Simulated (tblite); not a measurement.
A tight-binding relaxation on `C1[C@H]2[C@H]([C@@H](C2)CC(F)(F)F)C1`.

Computed with GFN2-xTB geometry optimisation, gas phase (tblite 0.8.0). Start geometry: from a force field or distance geometry. A driver script takes a list of jobs; this job's settings line and coordinates (Å) are shown.

Command:
```bash
OMP_NUM_THREADS=1 python probes_run.py task.json out
```

Input:
```
{"job": {"kind": "relax", "xc": "GFN2-xTB", "basis": "xTB"}, "charge": 0, "multiplicity": 1}
F      2.145100     1.689700    -0.832800
C      2.658000     0.657900    -0.161000
F      2.788900     1.012400     1.147200
F      3.909400     0.451200    -0.638000
C      1.824000    -0.599700    -0.295300
C      0.422100    -0.394700     0.267300
C     -0.539500    -1.586600     0.072000
C     -1.610400    -0.621300    -0.429300
C     -2.301500     0.204000     0.660000
C     -1.434800     1.406200     0.256400
C     -0.550600     0.462800    -0.574800
H      2.315600    -1.424800     0.226800
H      1.769600    -0.876500    -1.351200
H      0.486400    -0.090600     1.322500
H     -0.225300    -2.302400    -0.684100
H     -0.792400    -2.141600     0.998700
H     -2.187300    -0.878300    -1.323000
H     -2.148200    -0.147300     1.685000
H     -3.379800     0.364400     0.513900
H     -1.955900     2.147300    -0.353900
H     -0.938100     1.936800     1.079100
H     -0.265500     0.750700    -1.586300
```

Question: What does the run print?

Answer: 
```
step      E/eV     max force
  0   -1004.87617    1.120
  1   -1004.93344    0.491
  2   -1004.95844    0.448
  3   -1004.98244    0.353
  4   -1004.99479    0.275
  5   -1005.00555    0.200
  6   -1005.01295    0.138
  7   -1005.01773    0.127
  8   -1005.02033    0.082
  9   -1005.02208    0.085
... (65 lines left out)
 75   -1005.05822    0.022
 76   -1005.05829    0.024
 77   -1005.05836    0.018
 78   -1005.05841    0.015
 79   -1005.05846    0.017
 80   -1005.05851    0.018
 81   -1005.05857    0.017
 82   -1005.05861    0.014
 83   -1005.05864    0.012
 84   -1005.05867    0.010
```

«max force» is the largest atomic force in eV/Å.

Question: From which step on does the largest force stay under 0.1 eV/Å, and how much energy is left to gain from there?

Answer: From step 8 (0.082 eV/Å), 38.3 meV above the end.

Summary of the converged run: energy lowered by 4.2 kcal/mol over 84 steps; largest atomic force 0.010 eV/Å at the end.

Question: Where do the atoms end?

Answer: 0.278 Å rms from the input after alignment:
```
atom  x, y, z in Å
F1     2.2738    1.6829   -0.9212
C2     2.7350    0.5934   -0.2904
F3     2.9821    0.9638    0.9756
F4     3.9309    0.3193   -0.8432
C5     1.7956   -0.5912   -0.3768
C6     0.4641   -0.3231    0.3186
C7    -0.5151   -1.5137    0.2697
C8    -1.5454   -0.6426   -0.4600
C9    -2.4750    0.1607    0.4622
C10   -1.4984    1.3500    0.4165
C11   -0.5483    0.5334   -0.4686
H12    2.3040   -1.4361    0.0939
H13    1.6424   -0.8163   -1.4339
H14    0.6548    0.0505    1.3272
H15   -0.1468   -2.3401   -0.3352
H16   -0.8311   -1.8993    1.2367
H17   -1.9889   -1.0579   -1.3607
H18   -2.6206   -0.2782    1.4475
H19   -3.4484    0.3739    0.0258
H20   -1.9053    2.2258   -0.0840
H21   -1.0841    1.6567    1.3752
H22   -0.1857    1.0076   -1.3758
```

Time: 0.69 s of wall time. Hardware: one thread, Arm Neoverse V1 (aarch64), on a shared host.
Labels such as C1 count atoms from 1, the log's own numbers from 0.
